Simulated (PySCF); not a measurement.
This PySCF input asks for the NMR shieldings of `C(C=C)C[SeH]`, C$_{4}$H$_{8}$Se; the geometry comes from GFN2-xTB.

```python
import basis_set_exchange as bse
import numpy as np
from pyscf import gto, dft
from pyscf.prop import nmr

atoms = """
C    -2.101770    0.744839    0.265564
C    -1.265804   -0.257249    0.071639
C     0.145978   -0.290456    0.567010
C     1.107440   -0.324352   -0.613082
Se    2.989462   -0.548614   -0.061571
H    -1.815049    1.624783    0.818219
H    -3.109884    0.727559   -0.111592
H    -1.577113   -1.128473   -0.490491
H     0.298015   -1.184371    1.178968
H     0.348699    0.586780    1.185948
H     0.906482   -1.179843   -1.260720
H     1.042565    0.588835   -1.206519
H     3.026591    0.641047    0.760306
"""
names = dict.fromkeys(["C", "Se", "H"], "pcSseg-1")
basis = {el: gto.basis.parse(bse.get_basis(n, elements=[el], fmt="nwchem")) for el, n in names.items()}
mol = gto.M(atom=atoms, basis=basis, charge=0, verbose=0)
mf = dft.RKS(mol, xc="PBE0")
mf.grids.level = 2
mf.grids.alignment = dft.numint.BLKSIZE   # the property module wants whole blocks of grid points
mf.conv_tol = 1e-9
mf.kernel()

calc = nmr.RKS(mf)   # GIAO
C = mf.mo_coeff
Co = C[:, mf.mo_occ > 0]
resp = mf.gen_response(singlet=True, hermi=2)
def vind(x):   # induced exchange potential for any number of trial vectors
    d = np.einsum("pi,xij,qj->xpq", C, 2 * x.reshape(-1, C.shape[1], Co.shape[1]), Co, optimize=True)
    return np.einsum("xpq,pi,qj->xij", resp(d - d.transpose(0, 2, 1)), C, Co, optimize=True).ravel()
mo1, _ = nmr.rhf.solve_mo1(calc, with_cphf=vind)
sigma = calc.kernel(mo1)
for i, s in enumerate(sigma):   # ppm
    w = np.linalg.eigvalsh((s + s.T) / 2)
    print("%2d %-2s iso %8.1f  s11 %8.1f  s22 %8.1f  s33 %8.1f" % (i, mol.atom_pure_symbol(i), w.mean(), *w))
```

Question: Give the expected output.

Answer: 
```
 0 C  iso     64.7  s11    -46.5  s22     83.4  s33    157.2
 1 C  iso     40.4  s11    -81.5  s22     49.4  s33    153.4
 2 C  iso    139.1  s11    116.3  s22    132.1  s33    169.0
 3 C  iso    157.1  s11    136.9  s22    157.2  s33    177.1
 4 Se iso   1781.9  s11   1392.0  s22   1641.8  s33   2311.8
 5 H  iso     26.3  s11     22.9  s22     25.6  s33     30.5
 6 H  iso     26.5  s11     23.7  s22     25.3  s33     30.4
 7 H  iso     25.7  s11     23.0  s22     24.9  s33     29.0
 8 H  iso     29.0  s11     24.7  s22     29.9  s33     32.3
 9 H  iso     29.6  s11     25.2  s22     30.0  s33     33.8
10 H  iso     29.8  s11     23.7  s22     29.1  s33     36.5
11 H  iso     28.9  s11     22.2  s22     29.0  s33     35.5
12 H  iso     30.0  s11     20.9  s22     27.1  s33     41.9
```

These numbers come from an equivalent density-fitted implementation of the same equations, which agrees with the script to about 0.01 ppm for H and up to a few tenths of a ppm for heavy atoms, so last digits may differ.

Relativistic effects, spin–orbit coupling among them, are left out; they matter for Se and for the light atoms bonded to it.

Size and cost of the density-fitted run: 149 basis functions, 15 s wall time on 1 thread of an Arm Neoverse V2, shared host; peak memory 0.68 GiB.
